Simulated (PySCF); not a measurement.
Computed with PBE-D3(BJ)/def2-TZVP // PBE0-D3(BJ)/def2-SVP in PySCF 2.14.0. Gas-phase values, no solvent. One relaxed conformer stands for a flexible species; it need not be the lowest. 

Reference species (SMILES): `[C@H]1(C=C)[C@@H]2CC[C@H]1CC2` (C–C–C–C torsion 126°) (neutral, multiplicity 1).

- HOMO–LUMO gap: 5.30 eV
- LUMO: -0.71 eV

Changed species: `C1[C@H]2CC[C@@](C2)(C=C)C1` (C–C–C–C torsion 119°).

What does the change do to the HOMO–LUMO gap and LUMO?

the HOMO–LUMO gap rises by 0.15 eV, to 5.45 eV; the LUMO increases by 0.08 eV, to -0.63 eV.
